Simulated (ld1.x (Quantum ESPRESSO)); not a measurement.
# Pseudopotential generation for platinum (Pt): PAW, PBEsol, scalar-relativistic.

* Element: platinum
* Generator: ld1.x (Quantum ESPRESSO) 7.5
* Type: PAW
* Functional: PBEsol
* Relativity: scalar-relativistic
* Frozen core: [Kr] 4d10 4f14
* Valence charge: 18
* Reference configuration: 5s2 5p6 5d9 6s1 6p0
* Partial waves: 5s (bound): rcut 1.25, rcutus 1.60 bohr; 6s (bound): rcut 1.25, rcutus 1.60 bohr; 5p (bound): rcut 1.75, rcutus 2.05 bohr; 6p (bound, empty): rcut 1.75, rcutus 2.05 bohr; 5d (bound): rcut 1.30, rcutus 1.55 bohr; 5d channel at -0.1 Ry: rcut 1.30, rcutus 1.55 bohr; 5f channel at 0.4 Ry: rcut 1.70, rcutus 2.10 bohr
* Local potential: all-electron potential smoothed inside 1.90 bohr (lloc = -1)
* Core correction: Bessel-smoothed model core, default radius (core density twice the valence density)
* Augmentation charge: PSQ, inside the norm-conserving radii

**Question.** Is the overlap operator S = 1 + Σ q|β⟩⟨β| positive definite (Bessel basis up to 400 Ry)?

**Answer.** No: its lowest eigenvalue is -1.480, in the p channel, so the generalised eigenproblem breaks down once the basis is large enough.

Its largest configuration-test error is -3.6 meV (5s2 5p6 5d9 6s0 6p0). Test run stopped at test 2 of 7 (negative rho).

The ghost test of this file was not conclusive. Its overlap operator is not positive definite in a basis up to 400 Ry (lowest eigenvalue s -0.05, p -1.48), so the file is unfit for use: the generalised eigenproblem breaks down once the basis is large enough, and its test numbers describe a broken file.

Cost: the run behind this took 1.5 s on one thread (processor not recorded).
